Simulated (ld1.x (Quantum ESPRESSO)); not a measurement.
**Pseudopotential generation for uranium (U): PAW, PBE, scalar-relativistic.**

ld1.x (Quantum ESPRESSO) 7.5 was run on this input:

```
&input
   title='U', zed=92., rel=1, dft='PBE', iswitch=3,
   config='[Rn] 5f3 6d1 7s2 7p0',
   nld=4, rlderiv=3.50, eminld=-6.0, emaxld=5.0, deld=0.02
 /
 &inputp
   pseudotype=3, lpaw=.true., tm=.true., lloc=-2, rcloc=1.85,
   nlcc=.true., rcore=0.60,
   which_augfun='BESSEL', rmatch_augfun=0.95,
   file_pseudopw='U.UPF', file_wfcaegen='ae.wfc', file_wfcncgen='nc.wfc', file_beta='beta', file_chi='chi', file_wfcusgen='us.wfc'
 /
8
6S  1  0   2.00   0.00  2.40  2.60  0.0
7S  2  0   2.00   0.00  2.40  2.60  0.0
6P  2  1   6.00   0.00  2.40  2.75  0.0
7P  3  1   0.00   0.00  2.40  2.75  0.0
6D  3  2   1.00   0.00  2.50  3.20  0.0
6D  3  2   0.00   3.40  2.50  3.20  0.0
5F  4  3   3.00   0.00  1.00  1.25  0.0
5F  4  3   0.00   0.30  1.00  1.25  0.0
 &test
   configts(1)='5f3 6s2 6p6 6d1 7s2 7p0'
 /
```

Command:

```bash
ld1.x < U.in > U.out
```

Output (shortened: banner, matrices, multipoles, cross overlaps and the repeated all-electron block are left out):

```
[... start of the log left out ...]
     s(7P/7P) =  1.000000  <r> =   6.1180  <r2> =   43.0587  r(max) =   4.9690

     ------------------------ End of All-electron run ------------------------

     --------------------- Generating PAW atomic setup --------------------

      Generating local potential from pseudized AE potential:
      Matching radius rcloc =   1.8500
      Enforcing V''(0)=0 (lloc=-2)

      Local pseudo, rcloc= 1.828 Estimated cut-off energy=     9.48 Ry

      Computing core charge for nlcc:

       r > 0.60 : true rho core
       r < 0.60 : rho core = a sin(br)/r    a=  77.37  b=   3.62

      Integrated core pseudo-charge :  28.20
      Wfc-us  6S rcutus= 2.594  Estimated cut-off energy=     8.53 Ry
      Wfc-us  7S rcutus= 2.594  Estimated cut-off energy=    17.24 Ry
      Wfc-us  6P rcutus= 2.727  Estimated cut-off energy=    11.47 Ry
      Wfc-us  7P rcutus= 2.727  Estimated cut-off energy=    20.83 Ry
      Wfc-us  6D rcutus= 3.168  Estimated cut-off energy=    11.35 Ry
      Wfc-us  6D rcutus= 3.168  Estimated cut-off energy=    11.67 Ry
      Wfc-us  5F rcutus= 1.256  Estimated cut-off energy=    97.74 Ry
      Wfc-us  5F rcutus= 1.256  Estimated cut-off energy=    99.14 Ry

     Required augmentation: BESSEL   radius:    0.950000
     Suggested rho cutoff for augmentation: 169.76 Ry

 %%%%%%%%%%%%%%%%%%%%%%%%%%%%%%%%%%%%%%%%%%%%%%%%%%%%%%%%%%%%%%%%%%%%%%%%%%%%%%
     Error in routine new_paw_hamiltonian (1):
     negative rho
 %%%%%%%%%%%%%%%%%%%%%%%%%%%%%%%%%%%%%%%%%%%%%%%%%%%%%%%%%%%%%%%%%%%%%%%%%%%%%%

     stopping ...
```

The run stopped because the spherical valence density built from the smooth waves and the augmentation charge turned negative at some radius.

The run took about 0.25 s on one core of a shared server CPU.
